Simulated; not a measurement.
Neutral flerovium, 114 electrons, occupied as [Rn] 5f14 6d10 7s2 7p1 7d1 (a chosen configuration; the ground configuration is not known). Method: scalar-relativistic Kohn-Sham, PW91, spin-unpolarised, spherical densities, point nucleus; computed with a radial shooting solver on a logarithmic mesh with Libxc functionals.

Normalised radial functions P(r) = r R(r), r in bohr:

r,7s
0.0005249,0.0498
0.0008972,0.0626
0.001521,0.0747
0.0026,0.0810
0.004409,0.0709
0.007535,0.0296
0.01288,-0.0471
0.02184,-0.1109
0.03732,-0.0441
0.06328,0.1376
0.1082,0.0211
0.1834,-0.2006
0.3134,0.2528
0.5357,-0.1495
0.9083,-0.2343
1.552,0.7306
2.632,0.5909
4.499,0.1076
7.628,0.0035
13.04,0.0000
22.28,0.0000

7s: eigenvalue -19.580 eV, 6 radial nodes at r = 0.00949, 0.0425, 0.112, 0.241, 0.487, 1.03 bohr, <r> = 2.12 bohr, 90 % of the charge inside 3.05 bohr.

The run behind this needed 0.27 s (wall time) on one thread (processor not recorded).
